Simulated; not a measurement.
Reactions of `C[SiH2]BO[SiH3]`.

Isolated molecules relaxed with PBE0-D4/def2-TZVP; ΔE leaves out vibrations. CCSD(T)/CBS adds triple-zeta CCSD(T) − MP2 to the extrapolated MP2 energy (def2 sets, frozen cores). This one scheme is used for every species. Each species was taken in one conformer, which may not be the lowest.

```tsv
reaction	CCSD/CBS(def2) (eV)	MP2/CBS(def2) (eV)
`C[SiH2]BO[SiH3]` + `C[O][AlH2]` → `[AlH2][BH]O[SiH3]` + `CO[SiH2]C`	0.61	0.64
`C[SiH2]BO[SiH3]` + `FC[NH][AlH2]` → `C[SiH2]B[NH][AlH2]` + `FCO[SiH3]`	0.31	0.30
`C[SiH2]BO[SiH3]` + `C=C[SiH](C)O` → `C=C[SiH](C)O[SiH3]` + `C[SiH2]BO`	-0.30	-0.30
`C[SiH2]BO[SiH3]` + `CC` → `C[SiH3]` + `CCBO[SiH3]`	-0.32	-0.36
`C[SiH2]BO[SiH3]` + `[CH3][Al]([OH])[SiH3]` → `[CH3][Al]([SiH3])[O][SiH3]` + `C[SiH2]BO`	-0.31	-0.30
`C[SiH2]BO[SiH3]` + `C#CSCN` → `C#CSB[SiH2]C` + `NCO[SiH3]`	1.12	0.78
`C[SiH2]BO[SiH3]` + `[SiH3]S` → `C[SiH2]S[SiH3]` + `BO[SiH3]`	-0.99	-1.13
```

(1) Give the CCSD(T)/CBS values in the same order. (Best estimate.)

Largest T1 diagnostic: 0.013, for `[AlH2][BH]O[SiH3]`.

## Answers

(1) The program gave: 0.62, 0.29, -0.30, -0.31, -0.30, 0.98, -1.00 eV.

Wall times of runs on species here: PBE0-D4/def2-TZVP vibrational analysis (19 runs), 18 s to 7.6 min each. They ran on 2 to 4 threads of various AMD EPYC, Arm Neoverse and Intel Xeon processors (where recorded), plus one NVIDIA H100 GPU for one of the runs. Some shared hosts and GPUs; development build.
